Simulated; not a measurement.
Values are calculated unless marked as measured or tabulated.
Species: C IV. Configuration: [He] 3s1 (not the ground configuration). Level of theory: scalar-relativistic Kohn-Sham, r2SCAN, spin-polarised, spherical densities, finite nucleus; open shells are filled with parallel spins first; meta-GGA in the generalised Kohn-Sham scheme; Fermi nuclear charge, rms radius 2.4702 fm (a radial shooting solver on a logarithmic mesh with Libxc functionals).

Normalised radial functions P(r) = r R(r), r in bohr:

r,1s up
0.0131,0.3379
0.01639,0.4144
0.0205,0.5057
0.02565,0.6134
0.03209,0.7383
0.04015,0.8801
0.04983,1.0310
0.06234,1.1972
0.07799,1.3651
0.09758,1.5215
0.1221,1.6489
0.1527,1.7259
0.1911,1.7308
0.239,1.6464
0.2991,1.4673
0.3741,1.2063
0.4681,0.8974
0.5856,0.5895
0.7326,0.3318
0.9166,0.1545
1.147,0.0587
1.435,0.0159
1.78,0.0031
2.228,0.0004
2.787,0.0000
3.486,0.0000
4.362,0.0000
5.457,0.0000
6.827,0.0000
8.541,0.0000

1s up: eigenvalue -349.80 eV, 0 radial nodes, <r> = 0.267 bohr, 90 % of the charge inside 0.479 bohr.

Run time: the calculation behind this took 0.15 s of wall time on one thread (processor not recorded).
